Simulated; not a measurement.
Values are calculated unless marked as measured or tabulated.
P4+, configuration [Ne] 3s1 (the NIST ground configuration).

Code: a radial shooting solver on a logarithmic mesh with Libxc functionals. Model: Dirac Kohn-Sham, BLYP, spin-unpolarised, spherical densities, finite nucleus; Fermi nuclear charge, rms radius 3.1889 fm.

Energy parts (eV):
| part | energy |
|---|---|
| total | -9198.050 |
| kinetic | 9234.200 |
| electron-nucleus | -21315.083 |
| Hartree | 3476.382 |
| exchange-correlation | -593.549 |

Orbitals (lengths in bohr, moments of r in powers of bohr; <r^-3> diverges for s and p1/2; r(90%) holds 90 % of the orbital's charge):
\begin{tabular}{lrrrrrrr}
orbital & occ. & eigenvalue (eV) & <r^-3> & <r> & <r^2> & r(90%) & small-component weight \\ \hline
1s1/2 & 2 & -2143.989 & - & 0.1036 & 0.01444 & 0.185 & 2.83e-03 \\
2s1/2 & 2 & -229.9312 & - & 0.5174 & 0.3189 & 0.812 & 4.21e-04 \\
2p1/2 & 2 & -181.4633 & - & 0.4796 & 0.2881 & 0.801 & 4.01e-04 \\
2p3/2 & 4 & -180.5301 & 63.88 & 0.4818 & 0.2906 & 0.805 & 3.98e-04 \\
3s1/2 & 1 & -58.6391 & - & 1.597 & 2.907 & 2.36 & 8.63e-05 \\
\end{tabular}

The highest occupied level is 3s1/2 at -58.639 eV. The electron density at the nucleus is 2388 e/bohr^3. For comparison, the ionisation energy in NIST's Atomic Spectra Database is 65.025 eV (measured). In exact Kohn-Sham theory the highest level is minus the ionisation energy, but local and semilocal functionals leave it too shallow, through self-interaction and a potential that decays too fast; potentials with the right tail come closer. Summed over all electrons, <r^2> = 5.312 bohr^2, which gives a Langevin (diamagnetic) susceptibility term of -4.21 x 10^-6 cm^3/mol. The density falls to 0.001 e/bohr^3 at r = 2.76 bohr.

Beside tabulated values, note that spin-unpolarised runs miss the spin-polarisation part of the exchange energy of open shells.

The run behind this took 0.05 s on one thread (processor not recorded).
